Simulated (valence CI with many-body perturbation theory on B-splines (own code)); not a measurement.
Missing levels of Ra81+

Computed by configuration interaction combined with many-body perturbation theory (CI+MBPT): five valence electrons over a frozen Dirac-Fock core [He], radial functions for each j: 9 s, 9 p, 8 d, 6 f, 3 g, 1 h, with the one-electron correlation potential Σ1 (screened to all orders), the two-electron term Σ2, the three-electron term Σ3, Breit, model QED; selected single and double excitations, second order for the rest (own B-spline code, finite nucleus).

No measured spectrum was set against this ion. As an estimate, large intervals hold to a few tenths of a per cent, small ones and those within an open d or f shell to about a per cent. Among the levels kept, up to 1200 cm⁻¹ of a level comes from second order outside the variational space, and about a tenth of that is noise between levels of different J, which matters for small intervals.

| Level | E (Ry) |
| --- | --- |
| (2s^2 2p1/2^2 2p3/2) J=3/2 | 0.00 |
| (2s^2 2p1/2 2p3/2^2) J=3/2 | 232.87 |
| (2s^2 2p1/2 2p3/2^2) J=5/2 | 234.48 |
| (2s^2 2p1/2 2p3/2^2) J=1/2 | 239.76 |
| (2s 2p1/2^2 2p3/2^2) J=5/2 | 266.83 |
| (2s 2p1/2^2 2p3/2^2) J=1/2 | 276.88 |
| (2s 2p1/2^2 2p3/2^2) J=3/2 | ? |
| (2s^2 2p3/2^3) J=3/2 | 473.41 |
| (2s 2p1/2 2p3/2^3) J=3/2 [a] | 502.51 |
| (2s 2p1/2 2p3/2^3) J=5/2 | ? |
| (2s 2p1/2 2p3/2^3) J=1/2 | 512.43 |
| (2s 2p1/2 2p3/2^3) J=3/2 [b] | 512.79 |
| (2p1/2^2 2p3/2^3) J=3/2 | 550.25 |
| (2s 2p3/2^4) J=1/2 | ? |
| (2p1/2 2p3/2^4) J=1/2 | 786.08 |
| (2s^2 2p1/2^2 3s) J=1/2 | 911.52 |
| (2s^2 2p1/2^2 3p1/2) J=1/2 | ? |
| (2s^2 2p1/2^2 3p3/2) J=3/2 | ? |
| (2s^2 2p1/2^2 3d3/2) J=3/2 | 999.84 |
| (2s^2 2p1/2^2 3d5/2) J=5/2 | ? |

Levels are named by their leading jj configuration (3d3/2^4 stands for four electrons in 3d with j = 3/2), which in mixed levels can hold well under half, so a name can repeat and another be missing. Letters in brackets count levels of one name in rising energy.

Question: The levels stand in rising order. What does the calculation give for the missing energies?

Answer: (2s 2p1/2^2 2p3/2^2) J=3/2 276.97; (2s 2p1/2 2p3/2^3) J=5/2 505.72; (2s 2p3/2^4) J=1/2 747.39; (2s^2 2p1/2^2 3p1/2) J=1/2 921.85; (2s^2 2p1/2^2 3p3/2) J=3/2 991.75; (2s^2 2p1/2^2 3d5/2) J=5/2 1017.39.

Timing: the calculation behind this needed 2.9 min of wall time on one thread of Arm Neoverse V1. The host was shared, so the time is rough.
